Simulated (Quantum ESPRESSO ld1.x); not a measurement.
Species: Th2+. Configuration: [Rn] 5f1 6d1. All-electron calculation, Dirac Kohn-Sham, revPBE, spin-unpolarised, spherical densities, point nucleus; open shells are shared between the two j in proportion to 2j + 1. Program: ld1.x of Quantum ESPRESSO 7.5.

Spin-orbit splittings of the eigenvalues, e(l+1/2) - e(l-1/2), with zeta = 2 splitting/(2l+1) and mean radii in bohr:

| shell | occ. | splitting (eV) | zeta (eV) | <r> j=l-1/2 | <r> j=l+1/2 |
|---|---|---|---|---|---|
| 2p | 6 | 3435 | 2290 | 0.04745 | 0.05741 |
| 3p | 6 | 786.8 | 524.5 | 0.1430 | 0.1610 |
| 3d | 10 | 161.3 | 64.54 | 0.1390 | 0.1443 |
| 4p | 6 | 202.7 | 135.2 | 0.3303 | 0.3663 |
| 4d | 10 | 37.47 | 14.99 | 0.3643 | 0.3752 |
| 4f | 14 | 9.552 | 2.729 | 0.3677 | 0.3732 |
| 5p | 6 | 46.31 | 30.87 | 0.7294 | 0.8088 |
| 5d | 10 | 6.776 | 2.710 | 0.9168 | 0.9457 |
| 5f | 1 | ? | ? | 1.636 | 1.684 |
| 6p | 6 | 7.506 | 5.004 | 1.741 | 1.963 |
| 6d | 1 | 0.6007 | 0.2403 | 2.816 | 2.921 |

Estimate the 5f splitting.

Answer. 0.5993 eV (zeta = 0.1712 eV).

Timing: the calculation behind this took 2 s of wall time on one thread (processor not recorded).
